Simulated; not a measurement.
Consider the formal exchange of groups at a C–N bond: `NCC(F)F` + `FCCF` → `FCC(F)CC(F)F` + NH₃.

Computed with an electronic-structure code on PBE0-D4/def2-TZVP structures; ΔE is electronic, products minus reactants. CBS: MP2 limit from def2 TZ/QZ plus the TZ coupled-cluster correction, frozen cores. This one scheme is used for every species. Functionals use def2-TZVPP. B3LYP here is the variant with VWN-RPA as its local correlation; programs differ in this. One conformer a species, not always the lowest.

```tsv
level	ΔE (kJ/mol)	difference from CCSD(T)/CBS
PBE-D4	-40.5	7.3
r2SCAN-D4	-44.8	3.0
PBE0-D4	-41.7	6.1
B3LYP-D4	-39.7	8.1
ωB97X-V	-42.9	4.9
B2PLYP	-40.6	7.2
PBE0	-38.9	8.9
MP2/def2-TZVPP	-49.3	-1.5
MP2/def2-QZVPP	-49.8	-2.0
SCS-MP2/def2-QZVPP	-45.4	2.4
CCSD(T)/CBS	-47.8	0
```

Largest T1 diagnostic among the species: 0.011.

In def2-TZVPP, CCSD(T) changes the Hartree–Fock value by −13.5 kJ/mol (the triples alone add −1.7 kJ/mol) and MP2 changes it by −15.9 kJ/mol. The D4 term adds −4.5 kJ/mol with B3LYP and −2.8 kJ/mol with PBE0; it sums over pairs of atoms, weighted by their polarisabilities, and B3LYP, whose exchange is more repulsive, gets the larger term.

CCSD(T)/CBS has its own doubt, a few kJ/mol and more with outer-core shells, so smaller differences from it don't rank the levels.

Wall-clock times of runs on species here: PBE0-D4/def2-TZVP vibrational analysis (3 runs), 7.5 s to 3.9 min each. They ran on 2 to 4 threads of AMD EPYC 7R13 or Arm Neoverse V2, plus one NVIDIA H100 GPU for one of the runs. Shared hosts and GPUs; development build.
